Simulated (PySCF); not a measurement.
Quadrupolar nuclei of `NC[SiH]1NCCN1` in NMR

C3H11N3Si.
Numbering: `[NH2:1][CH2:2][SiH:3]1[NH:4][CH2:5][CH2:6][NH:7]1` (hydrogens: H8, H9 on N1; H10, H11 on C2; H12 on Si3; H13 on N4; H14, H15 on C5; H16, H17 on C6; H18 on N7)

Cartesian coordinates in Å at the GFN2-xTB level; atoms count from 1:
```xyz
18
C3H11N3Si angstrom
N      3.0303    0.3571    0.0275
C      2.0309   -0.5279   -0.5772
Si     0.3157   -0.3509    0.2324
N     -0.8989   -1.2496   -0.5902
C     -2.1407   -0.5092   -0.5685
C     -1.7541    0.9604   -0.7150
N     -0.5331    1.1349    0.0422
H      3.0992    0.1560    1.0196
H      2.7214    1.3207   -0.0533
H      2.0120   -0.3080   -1.6461
H      2.4097   -1.5450   -0.4732
H      0.4495   -0.5597    1.6891
H     -1.0218   -2.2421   -0.4803
H     -2.7909   -0.8278   -1.3884
H     -2.6795   -0.6519    0.3780
H     -2.5431    1.6112   -0.3239
H     -1.6053    1.1978   -1.7765
H     -0.1103    2.0402   -0.0726
```

Computed at PBE0/pcSseg-1 (PySCF, non-relativistic):

```json
{"atom": "N1", "environment": "primary amine nitrogen", "nucleus": "14N", "spin I": "1", "Q (b)": "0.02044", "CQ = χzz (MHz)": "-5.301", "η": "0.139"}
{"atom": "N4", "environment": "silicon-bound nitrogen", "nucleus": "14N", "spin I": "1", "Q (b)": "0.02044", "CQ = χzz (MHz)": "-4.809", "η": "0.446"}
{"atom": "N7", "environment": "silicon-bound nitrogen", "nucleus": "14N", "spin I": "1", "Q (b)": "0.02044", "CQ = χzz (MHz)": "-5.247", "η": "0.390"}
```

Question: Which field gradients stand behind these couplings (CQ in MHz = 234.96 × Q in b × Vzz in au)?

Answer: Vxx = −Vzz(1 − η)/2 and Vyy = −Vzz(1 + η)/2, in au:

```json
{"atom": "N1", "Vxx (au)": "0.475", "Vyy (au)": "0.629", "Vzz (au)": "-1.104", "Vzz (10²¹ V/m²)": "-10.73"}
{"atom": "N4", "Vxx (au)": "0.277", "Vyy (au)": "0.724", "Vzz (au)": "-1.001", "Vzz (10²¹ V/m²)": "-9.73"}
{"atom": "N7", "Vxx (au)": "0.333", "Vyy (au)": "0.759", "Vzz (au)": "-1.093", "Vzz (10²¹ V/m²)": "-10.62"}
```

Question: Give the quadrupolar product PQ = |CQ|√(1 + η²/3), the quadrupolar frequency νQ = 3|CQ|/[2I(2I − 1)] and the Larmor frequency ν0 = |g| × 7.62259 MHz/T × B at 16.45 T, with g(14N) = 0.40376.

Answer: 
```
atom  PQ (MHz)  νQ (MHz)  ν0 (MHz)  νQ/ν0
  N1     5.318     7.952     50.63  0.157
  N4     4.966     7.214     50.63  0.142
  N7     5.378     7.870     50.63  0.155
```

For N1: PQ = 5.301 × 1.0032, νQ = 5.301 × 1.5000, ν0 = 3.0777 MHz/T × 16.45 T.

Question: In the extreme-narrowing limit, with isotropic tumbling and one correlation time, the quadrupolar linewidth goes as PQ². What relative widths follow for the 14N sites?

Answer: N7 1, N1 0.98, N4 0.85, with N7 as 1.

Question: Take a correlation time of 15 ps, isotropic tumbling and extreme narrowing. What quadrupolar relaxation rates and linewidths follow?

Answer: Rate = (3π²/10) PQ² τc (2I + 3)/[I²(2I − 1)], the same for T1 and T2; width = rate/π.

```json
{"site": "14N at N1", "spin factor (2I + 3)/[I²(2I − 1)]": "5.000", "1/T1 (s⁻¹)": "6280", "T1 (ms)": "0.159", "linewidth (Hz)": "2000"}
{"site": "14N at N4", "spin factor (2I + 3)/[I²(2I − 1)]": "5.000", "1/T1 (s⁻¹)": "5480", "T1 (ms)": "0.183", "linewidth (Hz)": "1740"}
{"site": "14N at N7", "spin factor (2I + 3)/[I²(2I − 1)]": "5.000", "1/T1 (s⁻¹)": "6420", "T1 (ms)": "0.156", "linewidth (Hz)": "2040"}
```

The couplings are those of the rigid, isolated species; surroundings and motion change them. GFN2-xTB bond lengths can be off by several hundredths of an ångström, more for odd bonds, and the gradients follow them. These gradients aren't converged with respect to the basis.

One conformer stands for the species.

Timing: the PBE0/pcSseg-1 NMR shielding run behind this (18 atoms in its input) took 23 s of wall time on one thread of Arm Neoverse V1, with a peak memory of 0.82 GiB. The host was shared with other jobs, which can slow a run.
